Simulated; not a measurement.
Results of a calculation; reference values are marked as such.
Isoelectronic series with 13 electrons, each ion in its NIST ground configuration. Level of theory: scalar-relativistic Kohn-Sham, r2SCAN, spin-polarised, spherical densities, finite nucleus; open shells are filled with parallel spins first; meta-GGA in the generalised Kohn-Sham scheme; Fermi nuclear charge, rms radius of each element as measured or else 0.836 A^(1/3) + 0.57 fm (a radial shooting solver on a logarithmic mesh with Libxc functionals). Total energies (hartree) and orbital eigenvalues (eV) (* marks an orbital that is empty in some or all of the ions):

ion    configuration  E (hartree)   3p down*      3p up    3s down      3s up    2p down
Al      [Ne] 3s2 3p1   -242.79133    -2.0005    -3.0571    -7.3873    -8.3617   -71.3579
Sc8+    [Ne] 3s2 3p1   -741.58550  -165.6638  -169.3381  -190.1969  -194.1043  -558.6912
Cu16+   [Ne] 3s2 3p1  -1525.81597  -529.5652  -535.7494  -575.2916  -581.7318  -1491.836
Rb24+   [Ne] 3s2 3p1  -2602.85260  -1091.780  -1100.477  -1163.769  -1172.720  -2871.708
Rh32+   [Ne] 3s2 3p1  -3983.55377  -1855.256  -1866.483  -1962.809  -1974.303  -4706.188
I40+    [Ne] 3s2 3p1  -5682.57998  -2824.502  -2838.286  -2982.983  -2997.083  -7006.295
Pm48+   [Ne] 3s2 3p1   -7719.2111  -4005.356  -4021.736  -4238.702  -4255.492  -9785.936
Tm56+   [Ne] 3s2 3p1  -10118.5593  -5405.001  -5424.033  -5749.232  -5768.812  -13061.97
Ir64+   [Ne] 3s2 3p1  -12913.5615  -7032.053  -7053.817  -7540.364  -7562.848  -16854.36
At72+   [Ne] 3s2 3p1  -16147.8293  -8896.686  -8921.305  -9646.943  -9672.453  -21186.43
Np80+   [Ne] 3s2 3p1  -19879.8692  -11010.79  -11038.47  -12116.73  -12145.39  -26085.11
Md88+   [Ne] 3s2 3p1  -24191.3694  -13388.17  -13419.25  -15017.38  -15049.29  -31581.26
Mt96+   [Ne] 3s2 3p1  -29198.6910  -16044.73  -16079.77  -18446.94  -18482.12  -37710.10

Run times: 13 timed runs behind this took 0.24 to 0.67 s of wall time each (median 0.34 s), on one thread (processor not recorded).
